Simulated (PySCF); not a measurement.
Cl$_{3}$Sb (SMILES [Cl][Sb]([Cl])[Cl]), singlet, at a GFN2-xTB geometry (core potentials on Sb), with bond 2-1 at 1.3 times its length.

Input for PySCF:
```python
from pyscf import gto, scf, dft

mol = gto.M(
    atom='''
Sb    0.004843   -0.000785    0.619287
Cl   -2.289709   -1.255027   -0.974605
Cl    0.035972    2.004188   -0.617068
Cl    1.709696   -1.036248   -0.634009
''',
    basis='def2-sv(p)',
    ecp={'Sb': 'def2-sv(p)'},
    charge=0,
    spin=0,
    verbose=4,
)

mf = dft.RKS(mol)
mf.xc = 'lda,vwn'
mf.kernel()
```

Question: Give the HOMO energy at the level PySCF with SVWN5/def2-SV(P).

Answer: -6.22 eV

Question: Predict the number of basis functions from SVWN5/def2-SV(P).

Answer: 80

Question: What is the computed HOMO-LUMO gap (SVWN5/def2-SV(P))?

Answer: 1.53 eV

Question: What is the computed dipole moment (SVWN5/def2-SV(P))?

Answer: 4.66 D

Question: Give the Mulliken (on the basis functions themselves) charges in atom order at the level SVWN5/def2-SV(P).

Answer: Sb1 0.66, Cl2 -0.31, Cl3 -0.17, Cl4 -0.17

Question: Estimate the nuclear repulsion energy that SVWN5/def2-SV(P) returns for this input.

Answer: 363.3792 Eh
